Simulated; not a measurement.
Program: an electronic-structure code.

input.yaml

```yaml
crystal:
  periodic: [false, false, false]
  atoms:
    - { symbol: Zr, position_ang: [-0.138293, 0.106126, 0.268177] }
    - { symbol: Cl, position_ang: [-0.530272, -0.085536, 2.644205] }
    - { symbol: F, position_ang: [1.646014, -0.067243, -0.439994] }
    - { symbol: Cl, position_ang: [-1.521923, 1.665992, -0.871981] }
    - { symbol: O, position_ang: [-0.866031, -1.557122, -0.29277] }
    - { symbol: H, position_ang: [-1.236202, -2.402498, -0.555803] }
    - { symbol: O, position_ang: [1.073862, 1.964473, 1.133447] }
    - { symbol: H, position_ang: [2.010299, 1.952648, 0.881156] }
    - { symbol: H, position_ang: [1.027345, 2.040759, 2.099462] }
basis:
  gaussian: { orbitals: def2-SVP }
hamiltonian:
  xc: b3lyp
  dispersion: d4
neb:
  order_check: false
  images: 5
  f_tol: 0.5
  max_iterations: 8
  final_atoms:
    - { symbol: Zr, position_ang: [0.14994959, 0.43325119, -0.28738388] }
    - { symbol: Cl, position_ang: [-1.04936582, 0.69842043, 2.738696] }
    - { symbol: F, position_ang: [1.26359888, 0.3765956, -1.83297825] }
    - { symbol: Cl, position_ang: [-1.65195789, 1.86372763, -0.88775701] }
    - { symbol: O, position_ang: [-0.35273316, -1.38083532, 0.02512464] }
    - { symbol: H, position_ang: [-0.66185301, -2.2099086, 0.3972997] }
    - { symbol: O, position_ang: [1.3518014, 1.20518848, 1.07832203] }
    - { symbol: H, position_ang: [2.24449198, 1.5429667, 1.20988945] }
  initial_path: idpp
```

Run as:

```bash
$ dft run input.yaml --threads 4 --pin off --max-ram 5120MiB --backend cpu --events-out ev --progress --plain --runs-dir out
```

Task: Does this input run?

Result: The program refused the input.

```
Error: invalid value for `neb.final_atoms`: lists 8 atoms but crystal.atoms has 9 — the final endpoint must contain the same atoms in the same order
```

The B3LYP-D4/def2-SVP path search behind this (9 atoms in its input) lasted 0.02 s of wall time on 4 threads of Arm Neoverse V2. The host was shared, so the time is rough. The program was a development build.
